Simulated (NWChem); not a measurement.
System: C$_{4}$H$_{10}$As, doublet; SMILES CC(C)(C)[AsH]

```xyz
15

C      0.7115    -1.3123     1.2622
C     -0.0090    -0.8171     0.0000
C      0.7115    -1.3123    -1.2622
C     -1.4729    -1.2836     0.0000
As    -0.0299     1.2123     0.0000
H      0.7069    -2.4258     1.2898
H      0.2166    -0.9551     2.1886
H      1.7693    -0.9811     1.2895
H      0.2166    -0.9551    -2.1886
H      0.7069    -2.4258    -1.2898
H      1.7693    -0.9811    -1.2895
H     -2.0193    -0.9257    -0.8969
H     -2.0193    -0.9257     0.8969
H     -1.5214    -2.3948     0.0000
H      1.5151     1.3170     0.0000
```
Atoms are numbered in this order, from 1.

Program: NWChem. Pople sets run with spherical d functions. Spin-unrestricted. Coordinates come from a PBE-D3(BJ)/def2-SVP, spin-unrestricted optimisation. No frequency run checked for a minimum. No stability test was run on the SCF state. Total energies compare along this basis series because the functional is fixed.

```
level         basis functions  energy (Ha)  highest occupied level (eV)  lowest empty minus highest occupied level, either spin (eV)  dipole (D)   <S²>  relative time
------------  ---------------  -----------  ---------------------------  -----------------------------------------------------------  ----------  -----  -------------
PBE/STO-3G                 48   -2366.4932                        -2.30                                                         1.91        0.78  0.752              1
PBE/3-21G                  78   -2382.1095                        -4.81                                                         1.52        1.27  0.752              2
PBE/6-31G*                108   -2393.4277                        -4.97                                                         1.51        1.39  0.753              4
PBE/6-311G**              176   -2393.7296                        -5.09                                                         1.47        1.20  0.753              4
```

The last column is a rough cost ratio, cheapest run = 1.
